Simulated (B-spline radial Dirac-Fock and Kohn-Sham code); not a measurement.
**Kohn-Sham estimates against Dirac-Fock for the levels of Md⁷⁺**

System: Md⁷⁺ in the configuration [Rn] 5f8.

The density-functional columns are spherical, spin-unpolarised Dirac-Kohn-Sham results without Breit or QED terms: −ε is minus the orbital energy of the initial state and ΔSCF the difference of two total energies. The reference in the last column comes from ΔSCF Dirac-Fock with Breit, self-energy and vacuum polarisation, finite nucleus, configuration average. All numbers are from an atomic code on a B-spline grid, in eV; a selection of levels is shown. The Kohn-Sham columns are given as differences from the reference. For the 1s level of heavy atoms much of the gap between ΔSCF and the reference is the Breit and QED part, -1028.0 eV here; for other levels the error of the functional can be larger.

```
level  PBE −ε − DF  PBE ΔSCF − DF  LDA −ε − DF  LDA ΔSCF − DF  Dirac-Fock
    K       +231.2        +1144.3       +127.7        +1036.8    145645.1
   L1       -168.8          +11.0       -186.8           -6.7     28522.8
   L2        -82.7         +156.7        -92.2         +147.3     27563.1
   L3       -158.5          +14.6       -161.6          +11.8     21481.2
   M1       -126.7          -70.5       -131.5          -75.1      7574.1
   M2        -99.4          -37.8       -101.6          -39.9      7136.4
   M3       -106.1          -55.3       -106.7          -55.7      5690.1
   M4        -80.7          -19.3        -80.5          -18.9      5018.9
   M5        -85.1          -26.9        -84.7          -26.6      4746.3
   N1        -79.0          -52.9        -81.1          -54.9      2156.9
   N2        -67.7          -41.2        -68.6          -42.1      1953.1
   N3        -66.2          -42.7        -67.0          -43.5      1555.2
   N4        -50.9          -26.9        -50.9          -26.9      1236.3
   N5        -50.6          -27.4        -50.6          -27.4      1166.0
   N6        -28.9           -4.2        -28.4           -3.7       744.5
   N7        -29.4           -5.1        -28.9           -4.6       725.5
   O1        -34.7          -20.2        -34.5          -19.9       599.6
   O2        -28.5          -14.2        -27.9          -13.6       512.8
   O3        -29.6          -16.5        -29.7          -16.6       409.4
   O4        -18.0           -5.6        -17.9           -5.4       279.4
   O5        -18.0           -5.8        -18.0           -5.8       263.6
 O6,7         -8.3           +2.3         -8.1           +2.5       118.5
   P1        -12.4           -3.3        -12.0           -2.9       173.2
   P2         -7.5           +1.1         -7.0           +1.6       141.5
   P3         -6.6           +1.1         -6.2           +1.5       119.0
```

Values without a named source are computed, but for edge energies of neutral atoms, which are taken from tables.

One of the runs behind this needed 26 s of wall time on one thread of AMD EPYC 7R43 (Zen 3). The host was shared with other jobs, which can slow a run.
